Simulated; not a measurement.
Reaction (atomization): `[OH][AlH][CH2][GeH3]` → Al• + C• + Ge• + 7 H• + O•

Isolated molecules relaxed with PBE0-D4/def2-TZVP; ΔE leaves out vibrations. CCSD(T)/CBS is the MP2 limit (def2-TZVPP, def2-QZVPP) plus CCSD(T) − MP2 in def2-TZVPP, frozen cores. This one scheme is used for every species, atoms too. For atomizations the MP2-based limit and the directly extrapolated one differ by several kJ/mol either way, and by 10 to 25 for some Ge, Se and Sn compounds, so smaller differences from it don't rank the levels. Functionals use def2-TZVPP. Open shells (•) are unrestricted, without spin–orbit coupling. Spin–orbit coupling would lower the free atoms: a little for Al, C, O; clearly for Ge. For Ge outer-core shells are correlated without core-valence functions, so the limit isn't a true one: a few kJ/mol of doubt a bond, and 10 to 20 or more in all where bonds break to atoms. Scalar relativity is left out up to krypton. Each species was taken in one conformer, which may not be the lowest.

```json
{"level": "ωB97X-V", "ΔE (kJ/mol)": "3580.2"}
{"level": "B2PLYP", "ΔE (kJ/mol)": "3521.6"}
{"level": "PBE", "ΔE (kJ/mol)": "3540.2"}
{"level": "r2SCANh", "ΔE (kJ/mol)": "3550.3"}
```

(1) What does CCSD(T)/CBS give? (Estimate.)

Largest T1 diagnostic among the species: 0.018.

Answers

(1) The program gave: +3587.9 kJ/mol. The listed levels differ from it by -7.7, -66.3, -47.7, -37.6 kJ/mol.

From BLYP to BHLYP (50 % exact exchange), in def2-TZVPP and without D4, ΔE moves by −29.2 kJ/mol: exact exchange takes away binding that semilocal exchange gives to molecules. The D4 term adds +32.5 kJ/mol with B3LYP and +17.2 kJ/mol with PBE0; it sums over pairs of atoms, weighted by their polarisabilities, and B3LYP, whose exchange is more repulsive, gets the larger term.

B3LYP here is the variant with VWN-RPA as its local correlation; programs differ in this.

Wall times of runs on species here (11 atoms): PBE0-D4/def2-TZVPP single point, 3.2 s; wB97X-V/def2-TZVPP single point, 8.5 s; MP2/def2-QZVPP single point, 22 s; PBE0-D4/def2-TZVP vibrational analysis, 2.1 min; PBE0-D4/def2-TZVP relaxation, 2.3 min; CCSD(T)/def2-TZVPP single point, 2.7 min. They ran on 4 threads of Arm Neoverse V2. The hosts were shared with other jobs. The program was a development build.
